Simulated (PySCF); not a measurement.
[PySCF 2.14: shieldings: GIAO PBE0/pcSseg-1; GFN2-xTB structure; a single conformation; non-relativistic Hamiltonian; no solvent model; rapidly exchanging positions averaged]

δ = σ(ref) − σ, references computed at the same level: ¹H (σref 31.72), ¹³C (σref 186.93) against TMS. Shifts are as computed. Against solution values, carbons near 30 ppm lie about +3 ppm off and those near 130 ppm about +5 ppm (rms about the fit 2.1 ppm; single classes can miss by 10 ppm). Of 1328 compounds with measured shifts, 309 miss one by over three times the rms of a fit or turn the order of signals round; such compounds aren't used in these exercises. Signals without a measured value on file couldn't be tested in this way; 1H shifts scatter by 0.2 ppm about their fit, and single ones miss by 0.5 ppm. OH and NH positions are gas-phase values without hydrogen bonding to other molecules.

(1) Order these molecules by the shift of their most deshielded carbon-bound hydrogen, lowest δ first.
A. C=Nc1occc1C#N
B. COC(=O)c1ccc(O)o1
C. CO[Si@@H]1CC[C@@H]1F
D. FC1=CCC=CC1
E. CC1=C(F)CC=C1

(2) Order these molecules by the shift of their most shielded carbon, lowest δ first.
A. COC(=O)c1ccc(O)o1
B. C=Nc1occc1C#N
C. FC1=CCC=CC1
D. C=C[SiH2]O
E. CO[Si@@H]1CC[C@@H]1F

(3) How many ¹³C and ¹H signals does each give (equivalence by symmetry and fast rotation, but not about amide C–N or C=N bonds)? `C=C[SiH2]O`, `FC1=CCC=CC1`, `CC1=C(F)CC=C1`, `CO[Si@@H]1CC[C@@H]1F`, `COC(=O)c1ccc(O)o1`, `C=Nc1occc1C#N`

Answers

(1) C (5.12 ppm, hydrogen on an sp3 CH bonded to F and Si), D (5.94 ppm, hydrogen on an alkene CH), E (6.52 ppm, hydrogen on an alkene CH), B (7.63 ppm, hydrogen on an aromatic CH), A (8.06 ppm, hydrogen on a C=N carbon).

(2) E (14.5 ppm, sp3 CH2 bonded to Si), C (31.0 ppm, allylic sp3 CH2), A (53.1 ppm, methyl carbon bonded to O), B (105.3 ppm, substituted aromatic carbon), D (140.4 ppm, terminal =CH2 carbon).

(3) C=C[SiH2]O: 2 C, 5 H; FC1=CCC=CC1: 6 C, 5 H; CC1=C(F)CC=C1: 6 C, 4 H; CO[Si@@H]1CC[C@@H]1F: 4 C, 7 H; COC(=O)c1ccc(O)o1: 6 C, 4 H; C=Nc1occc1C#N: 6 C, 4 H.

Run times: 6 timed runs behind this (PBE0/pcSseg-1 NMR shielding; inputs of 10 to 16 atoms) needed 12 to 99 s of wall time each (median 27 s), on one thread of various Arm Neoverse and Intel Xeon processors. The hosts were shared with other jobs, which can slow a run.
